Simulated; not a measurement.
Reactions of C₂H₄FNSi, SMILES `N=C=C(F)[SiH3]`.

Program: an electronic-structure code. Geometries: PBE0-D4/def2-TZVP. ΔE: electronic, gas phase. CCSD(T)/CBS adds triple-zeta CCSD(T) − MP2 to the extrapolated MP2 energy (def2 sets, frozen cores). This one scheme is used for every species. Double bonds are as drawn, so ΔE can hold a change between cis and trans. Elements past krypton have def2 core potentials. For Sn outer-core shells are correlated without core-valence functions, which leaves a few kJ/mol of doubt a bond. One conformer a species, not always the lowest.

(1) Order these by ΔE at CCSD(T)/CBS, lowest first. (Best estimate.)
A. `N=C=C(F)[SiH3]` + `CS[Si]O` → `CS[Si]O[SiH3]` + `N=C=CF`
B. `N=C=C(F)[SiH3]` + `[Cl][SnH3]` → `[SiH3][SnH2][Cl]` + `N=C=CF`
C. `N=C=C(F)[SiH3]` + `O/C=C\Cl` → `O/C([SiH3])=C\Cl` + `N=C=CF`
D. `N=C=C(F)[SiH3]` + `FC[C]1=[CH][AlH]1` → `FC[C]1=[C]([SiH3])[AlH]1` + `N=C=CF`

Largest T1 diagnostic: 0.015, for `N=C=C(F)[SiH3]`.

Results:

(1) A (-79.2 kJ/mol), B (-21.1 kJ/mol), D (-9.5 kJ/mol), C (+12.6 kJ/mol).

Wall-clock times of runs on species here: PBE0-D4/def2-TZVP vibrational analysis (7 runs), 15 s to 4.7 min each. They ran on 2 to 4 threads of various Arm Neoverse and Intel Xeon processors (where recorded). Some shared hosts; development build.
